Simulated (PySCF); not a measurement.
# Variants of one PySCF input: ZnN

Base input, run as `OMP_NUM_THREADS=1 python input.py` with PySCF 2.14:

```python
from pyscf import gto, dft

mol = gto.M(
    atom='Zn 0 0 0; N 0 0 1.753',
    basis='ano-rcc-vdzp',
    charge=0,
    spin=3,
    verbose=4,
)
mf = dft.UKS(mol, xc='m06')
mf = mf.sfx2c1e()
mf.kernel()
mf.dip_moment()
print('orbital energies (hartree):', [e[max(0, n-3):n+3].round(4) for e, n in zip(mf.mo_energy, mol.nelec)])
```

Base result: E(SCF) = -1850.518069 Eh, 10 cycles, ⟨S²⟩ = 3.759, μz(SCF) = -0.61 D. The bond length is a typed value, not an optimised one. No search for the lowest solution was made.

It ran on Intel Xeon Platinum 8488C (1 thread, shared host) in 7.9 s.

Each row names what differs from the base; energies in brackets are changes from the base.

| change | result | wall time (s) |
| --- | --- | --- |
| step after the SCF: none → ccsd(t); SCF type: UKS → UHF; functional: m06 → none (Hartree–Fock); frozen orbitals: default → 6 | E(SCF) = -1848.657763 Eh, 12 cycles, E(CCSD) − E(SCF) = -0.61684 Eh, (T) = -0.01260 Eh, ⟨S²⟩ = 3.779, μz(SCF) = -1.74 D | 12 |
| integration grid: default → 2 | E(SCF) = -1850.517948 Eh (+0.0033 eV), 10 cycles, ⟨S²⟩ = 3.759, μz(SCF) = -0.61 D | 6.8 |
| charge: 0 → -1; spin (2S): 3 → 4 [another spin of the ion may lie lower] [no diffuse functions for the anion] [a high spin state] | E(SCF) = -1850.452767 Eh (+1.7770 eV), 10 cycles, ⟨S²⟩ = 6.009 | 7.5 |
| functional: m06 → b3lyp5 | E(SCF) = -1850.453059 Eh, 10 cycles, ⟨S²⟩ = 3.759, μz(SCF) = -0.89 D | 6.5 |
| step after the SCF: none → mp2; SCF type: UKS → UHF; functional: m06 → none (Hartree–Fock); frozen orbitals: default → 6 | E(SCF) = -1848.657763 Eh, 12 cycles, E(MP2) − E(SCF) = -0.67032 Eh, ⟨S²⟩ = 3.779, μz(SCF) = -1.74 D | 4.7 |
| charge: 0 → 1; spin (2S): 3 → 4 [another spin of the ion may lie lower] [a high spin state] | E(SCF) = -1850.134182 Eh (+10.4461 eV), 10 cycles, ⟨S²⟩ = 6.006 | 7.7 |
| basis set: ano-rcc-vdzp → x2c-svpall | E(SCF) = -1850.117474 Eh (+10.9008 eV), 10 cycles, ⟨S²⟩ = 3.759, μz(SCF) = -0.97 D | 4.4 |
| initial guess: minao → vsap | E(SCF) = -1850.518069 Eh (+0.0000 eV), 14 cycles, ⟨S²⟩ = 3.759, μz(SCF) = -0.61 D | 8.9 |
| functional: m06 → hcth407 | E(SCF) = -1851.416812 Eh, 11 cycles, ⟨S²⟩ = 3.762, μz(SCF) = -0.73 D | 6.6 |
| cycle limit: 50 → 1 [unsound on purpose] | not converged: SCF after 1 cycles | 5 |
| basis set: ano-rcc-vdzp → cc-pvdz-dk | E(SCF) = -1850.521235 Eh (-0.0861 eV), 10 cycles, ⟨S²⟩ = 3.759, μz(SCF) = -0.58 D | 5.2 |
